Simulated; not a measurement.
Values are calculated unless marked as measured or tabulated.
Ionisation ladder of curium, from Cm LXXXIX to Cm XCVI. Each ion is in the ground configuration listed by NIST, and IE = E(next ion) - E(this ion), with E = 0 for the bare nucleus. Level of theory: scalar-relativistic Kohn-Sham, exchange-only LDA, spin-polarised, spherical densities, point nucleus; open shells are filled with parallel spins first (spin-orbit coupling, left out, can overturn this in heavy ions) (a radial shooting solver on a logarithmic mesh with Libxc functionals).

species    configuration  IE, Delta-SCF (eV)  -e(HOMO) (eV)     HOMO  IE, NIST (eV)    kind  error (eV)
Cm LXXXIX   [He] 2s2 2p4               29862          29658  2p down          28700  theory     +1161.9
Cm XC       [He] 2s2 2p3               30463          30244    2p up          29100  theory     +1363.3
Cm XCI      [He] 2s2 2p2               30928          30710    2p up          34600  theory     -3672.3
Cm XCII     [He] 2s2 2p1               31383          31170    2p up          35200  theory     -3817.4
Cm XCIII        [He] 2s2               36143          35967       2s          36000  theory      +143.5
Cm XCIV         [He] 2s1               36630          36448    2s up          36493  theory      +136.8
Cm XCV              [He]              144145         143417       1s         143311  theory      +834.0
Cm XCVI              1s1              146213         145477    1s up         145740  theory      +472.5

Reference values: NIST Atomic Spectra Database (exp. = measured, semi-emp. = semi-empirical, theory = theoretical value adopted there). Errors are taken from the NIST values before rounding. The ionisation energy per charge of the ion left behind rises most, in proportion, at Cm XCV ([He]), from 389.68 to 1517.3 eV. Open shells are spherical and high-spin; term and fine-structure splittings are not resolved. Spin-orbit splitting is averaged out at the scalar-relativistic level. Nuclear size, the Breit interaction and QED, all absent here, shift the 1s and 2s values of heavy ions.

Run times: 8 timed runs behind this took 0.04 to 0.11 s of wall time each (median 0.08 s), on one thread (processor not recorded).
